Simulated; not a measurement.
The gradient vanishes at this geometry of RuF4.

```xyz
5

Ru     0.0000     0.0001     0.0001
F      1.8300    -0.0022    -0.0123
F     -0.0070     1.8299     0.0248
F     -1.8299     0.0018     0.0132
F      0.0070    -1.8296    -0.0258
```
Charge 0, spin multiplicity 3.

Is this stationary point a minimum or a saddle point for B3LYP (VWN5)/def2-TZVP with def2 ECPs, unrestricted? Give the evidence from the Hessian.

Minimum. Modes (cm⁻¹): 79, 206, 215, 219, 270, 606, 667, 722, 725. At this level the state lies 14.4 kcal/mol above the end found at multiplicity 5. <S²> is 2.57 against 2.00 for a pure state, so the energy is that of a mixture of spin states. Spin–orbit coupling is left out, which matters for heavy atoms.
